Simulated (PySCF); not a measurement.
**Np⁸²⁺: ionisation energy**

Np⁸²⁺ [Ne] 3s1 (2S) → Np⁸³⁺ [Ne] (1S), as a difference of total energies. All numbers are calculated (PySCF 2.14, the spin-free X2C one-electron Hamiltonian (Gaussian nucleus), in an uncontracted even-tempered set (16 s from 30 bohr⁻², ratio 2.5; 12 p from 39 bohr⁻², ratio 2.5; 4 d from 140 bohr⁻², ratio 2.7; 4 f from 210 bohr⁻², ratio 2.7)). Correlated levels: outer shells: 1s2 frozen; virtual orbitals above 40 to 60 times the deepest correlated orbital energy dropped. The calculations carry no spin-orbit coupling.

| method | ionisation energy (eV) |
| --- | --- |
| UHF | 12515.8 |
| MP2 (outer shells) | 12516.7 |
| SCS-MP2 (outer shells) | 12516.6 |
| CCSD (outer shells) | 12516.7 |
| CCSD(T) (outer shells) | 12516.7 |

Breit and QED terms and the two-electron picture change are absent.

For comparison: 12500 ± 170 eV (theoretical estimate listed by NIST; NIST Atomic Spectra Database, ionization energies).
